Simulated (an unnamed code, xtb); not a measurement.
# Two structures of CNNaSe

We compare a, `[Na][N]=C=[Se]`, a singlet, with b, a singlet given by its coordinates. Both are isolated molecules in the gas phase, relaxed with BLYP-D3(BJ)/def2-SVP.

a (Å):

| atom | x (Å) | y (Å) | z (Å) |
| --- | --- | --- | --- |
| C | 0.0000 | 0.0000 | -0.6841 |
| N | 0.0000 | 0.0000 | 0.5191 |
| Na | 0.0000 | 0.0000 | 2.6247 |
| Se | 0.0000 | 0.0000 | -2.4597 |

b (Å):

```json
{"atom": "C", "x (Å)": "-3.1205", "y (Å)": "0.3245", "z (Å)": "-1.2173"}
{"atom": "N", "x (Å)": "-2.1182", "y (Å)": "0.3871", "z (Å)": "-1.8622"}
{"atom": "Na", "x (Å)": "-2.9880", "y (Å)": "-1.9609", "z (Å)": "-1.8267"}
{"atom": "Se", "x (Å)": "-4.6491", "y (Å)": "-0.1421", "z (Å)": "-0.3186"}
```

Close contacts (Å): C1–N2 1.19, C1–Na3 2.37, C1–Se4 1.83, N2–Na3 2.50, Na3–Se4 2.89.

**Question.** Which of the two would you expect CCSD(T)/def2-TZVPP electronic energies to favour?

**Answer.** Structure b; the calculation gives E(b) − E(a) = −5.3 kcal/mol.

The same difference at several levels:

| level | geometry | E(b) − E(a) (kcal/mol) | departure from the last row (kcal/mol) | job, with rough time for the two |
| --- | --- | --- | --- | --- |
| BLYP-D3(BJ)/def2-SVP | BLYP-D3(BJ)/def2-SVP | −2.4 | +2.8 | optimisation, 71 s |
| HF/def2-TZVPP | BLYP-D3(BJ)/def2-SVP | −4.2 | +1.1 | part of the CCSD(T) run |
| MP2/def2-TZVPP | BLYP-D3(BJ)/def2-SVP | −4.7 | +0.5 | part of the CCSD(T) run |
| CCSD(T)/def2-TZVPP | BLYP-D3(BJ)/def2-SVP | −5.3 |  | single point, 2.9 min |

None of the levels shown reverses the order. The largest departure from CCSD(T)/def2-TZVPP is that of BLYP-D3(BJ)/def2-SVP, 2.8 kcal/mol. Levels run at GFN2-xTB geometries aren't shown.

With harmonic frequencies from BLYP-D3(BJ)/def2-SVP (ideal gas, rigid rotor, one conformer each, 298.15 K, 1 atm): on the last row, ΔE + ΔZPE = −5.4 kcal/mol. A mode under 50 cm⁻¹ makes harmonic enthalpies and free energies unreliable, so none is given.

The correlated steps freeze 12 core orbitals; the filled d shell of Se is correlated; the last core shell of Na is correlated, in a basis made for valence electrons. Codes used: unnamed code; the last row on 1 thread of AMD EPYC (Zen 3) on a shared host.

Hardware: 12 timed runs behind this (inputs of 4 atoms), on one thread of AMD EPYC (Zen 3). The machines were shared with other jobs. The unnamed code was a development build.
